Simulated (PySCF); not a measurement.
## How methods differ on the ionisation energy of Ra⁷²⁺

Ra⁷²⁺ [Ne] 3s2 3p4 (3P) → Ra⁷³⁺ [Ne] 3s2 3p3 (4S), as a difference of total energies. All numbers are calculated (PySCF 2.14, scalar relativity by spin-free X2C-1e, in an even-tempered Gaussian basis (17 s from 23 bohr⁻², ratio 2.5; 13 p from 30 bohr⁻², ratio 2.5; 4 d from 120 bohr⁻², ratio 2.7; 4 f from 180 bohr⁻², ratio 2.7)). Correlated levels: outer shells: 1s2 frozen; virtual orbitals above 40 to 60 times the deepest correlated orbital energy dropped. The calculations carry no spin-orbit coupling.

```
                method  ionisation energy (eV)
                   UHF                  9276.1
    MP2 (outer shells)                  9277.4
SCS-MP2 (outer shells)                  9277.4
   CCSD (outer shells)                  9277.4
CCSD(T) (outer shells)                  9277.4
```

Spin-orbit coupling is strong in these open shells (close to jj coupling). The scalar numbers leave it out and a first-order estimate fails, so it can dominate the gap to the real levels.

The ground level that NIST lists for one species does not belong to the high-spin term computed here, so part of any gap is the choice of state.

Breit and QED terms and the two-electron picture change are absent.

For comparison: 9040 ± 70 eV (theoretical estimate listed by NIST; NIST Atomic Spectra Database, ionization energies).
